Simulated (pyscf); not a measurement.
Optimised with ωB97X-D3(BJ)/def2-SVP in PySCF.

SMILES: COC(=O)OC(C)C
```xyz
18

C     -1.1777     2.4142    -0.8650
O     -1.3923     1.2250    -1.6167
C     -1.0965     0.0364    -1.0857
O     -1.2592    -0.9942    -1.6778
O     -0.6111     0.1525     0.1590
C     -0.2337    -1.0738     0.8280
C      1.1357    -1.5198     0.3389
C     -0.2811    -0.7731     2.3154
H     -0.1162     2.5306    -0.6000
H     -1.7775     2.4148     0.0575
H     -1.4929     3.2401    -1.5156
H     -0.9840    -1.8342     0.5611
H      1.8893    -0.7432     0.5462
H      1.4381    -2.4447     0.8539
H      1.1092    -1.7205    -0.7415
H     -1.2851    -0.4344     2.6118
H      0.4443     0.0141     2.5746
H     -0.0333    -1.6777     2.8913
```

Task: What is the homolytic dissociation enthalpy (298 K, ωB97M-D3(BJ)/def2-TZVP) of the C–O bond of H₃C–O–C(=O)–O–CH(CH₃)–CH₃, to H₃C–O–C•=O + H₃C–CH(CH₃)–O•?

Result: C–O to H₃C–O–C•=O + H₃C–CH(CH₃)–O•: 99.0 kcal/mol. The 7 functionals that were run give +92.9 (PBE) to +102.3 kcal/mol (M06-2X). The carbonate was run in the conformer above, whose methyl group points away from the C=O oxygen. The usual conformer, with both alkyl groups on the side of that oxygen, lies lower and would give a somewhat higher value. The radicals are drawn with the spin at the cut bond; how far it spreads was not checked. H₃C–O–C•=O lies 17.2 kcal/mol over its isomer •H₂C–C(=O)–OH (electronic energy, ωB97M-D3(BJ)/def2-TZVP). H₃C–CH(CH₃)–O• lies 5.1 kcal/mol over its isomer H₃C–CH₂–CH•–OH (electronic energy, ωB97M-D3(BJ)/def2-TZVP).
